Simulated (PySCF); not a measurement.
Here is a job for PySCF.
```python
from pyscf import gto, scf, dft

mol = gto.M(
    atom='''
C    -0.02614715   -0.68564880   -0.01471818
C     0.00914777    0.78429993    0.01653914
H     0.98817534   -1.11000404   -0.01568722
H    -0.53087951   -1.08690884    0.86435588
H    -0.52155198   -1.05009079   -0.91400379
H     0.10921562    1.30609826    0.94783358
H     0.05703688    1.34899869   -0.89342413
''',
    basis='def2-svp',
    spin=1,
    verbose=4,
)

mf = dft.UKS(mol)
mf.xc = 'b3lyp'
mf.kernel()
```

What does this run give for the <S^2>, number of basis functions, Mulliken (on the basis functions themselves) charges in atom order, dipole moment, HOMO energy, total energy?


- <S^2>: 0.754
- number of basis functions: 53
- Mulliken (on the basis functions themselves) charges in atom order: C1 0.01, C2 -0.14, H3 0.03, H4 0.02, H5 0.02, H6 0.03, H7 0.03
- dipole moment: 0.29 D
- HOMO energy: -5.47 eV
- total energy: -79.099609 Ha

These values belong to the state on which the SCF converged, which isn't shown to be the lowest.
